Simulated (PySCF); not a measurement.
## Finite-field polarisability of Rn²⁺ (radon, charge +2)

[Xe] 4f14 5d10 6s2 6p4, high-spin 3P determinant. Calculation: PySCF 2.14, in def2-QZVPPD with the def2 core potential (60 electrons) (8s7p5d4f1g, 91 functions); scalar relativity through the core potential. Frozen: 5s2 5p6 5d10. Energy changes in a uniform field (μhartree):

| axis | F (au) | HF | MP2 | CCSD | CCSD(T) |
| --- | --- | --- | --- | --- | --- |
| x | 0.0037 | -102.326 | -102.876 | -102.864 | -102.956 |
| x | 0.0074 | -409.342 | -411.542 | -411.493 | -411.862 |
| y | 0.0036 | -102.301 | -102.811 | -102.626 | -102.751 |
| y | 0.0072 | -409.273 | -411.311 | -410.575 | -411.074 |

By symmetry the remaining axis equals x.

Task: Derive α along x at CCSD(T) from the two fields.

Result: With ΔE = −αF²/2 − γF⁴/24, α = −(16 ΔE(F) − ΔE(2F))/(6F²) = 15.04 bohr³.

Task: And the mean polarisability at each level?

Result: The components xx, yy, zz at CCSD(T) are 15.04, 15.86, 15.04, the third axis being equal by symmetry to one of the two computed. Means: HF 15.23, MP2 15.31, CCSD 15.30, CCSD(T) 15.31 bohr³.

Spin-orbit coupling is strong in this species (close to jj coupling), so the high-spin LS determinant is a model state, not a physical level.
